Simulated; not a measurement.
Reaction (cleavage of the Si–B bond): `BB[SiH2]O` + `N=C=O` → `O=C=N[SiH2]O` + `BB`

Calculated with an electronic-structure code (gas phase, PBE0-D4/def2-TZVP geometries, no zero-point term in ΔE). CCSD(T)/CBS is the MP2 limit (def2-TZVPP, def2-QZVPP) plus CCSD(T) − MP2 in def2-TZVPP, frozen cores. This one scheme is used for every species. One conformer a species, not always the lowest. Close contacts that the SMILES don't draw, and that count in the energies: H···B 1.34 Å in `BB[SiH2]O`.

| species | SCS-MP2/def2-QZVPP energy (Eh) |
| --- | --- |
| `BB[SiH2]O` | -417.34771 |
| `N=C=O` | -168.44894 |
| `O=C=N[SiH2]O` | -533.94963 |
| `BB` | -51.89023 |

(1) Work out ΔE.

(2) What do rigid-rotor, harmonic-oscillator terms from PBE0-D4/def2-TZVP frequencies (298.15 K, 1 bar) make of the CCSD(T)/CBS value? (Estimate.)

Largest T1 diagnostic among the species: 0.018.

Answers

(1) ΔE = (-533.94963) + (-51.89023) − (-417.34771) − (-168.44894) = -0.04321 Eh = -113.4 kJ/mol. CCSD(T)/CBS gives -94.1 kJ/mol.

(2) Computed: ΔZPE = -4.9 kJ/mol, ΔH = -98.6 kJ/mol, ΔS = 6 J/(mol·K), ΔG = -100.3 kJ/mol. Modes under 50 cm⁻¹ make the entropy rough.

The D4 term adds +4.0 kJ/mol with B3LYP and +2.0 kJ/mol with PBE0; it sums over pairs of atoms, weighted by their polarisabilities, and B3LYP, whose exchange is more repulsive, gets the larger term. From PBE to PBE0 (25 % exact exchange), in def2-TZVPP and without D4, ΔE moves by −19.4 kJ/mol.

B3LYP here is the variant with VWN-RPA as its local correlation; programs differ in this.

Wall-clock times of runs on species here (4 to 10 atoms): PBE0-D4/def2-TZVPP single point (4 runs), 0.75 to 3.5 s each; PBE0-D4/def2-TZVP relaxation (4 runs), 2.6 to 73 s each; CCSD(T)/def2-QZVPP single point, 28 s; PBE0-D4/def2-TZVP vibrational analysis (4 runs), 16 s to 2.4 min each. They ran on 2 threads of various Arm Neoverse and Intel Xeon processors (where recorded). Some hosts were shared, so the times are rough. The program was a development build.
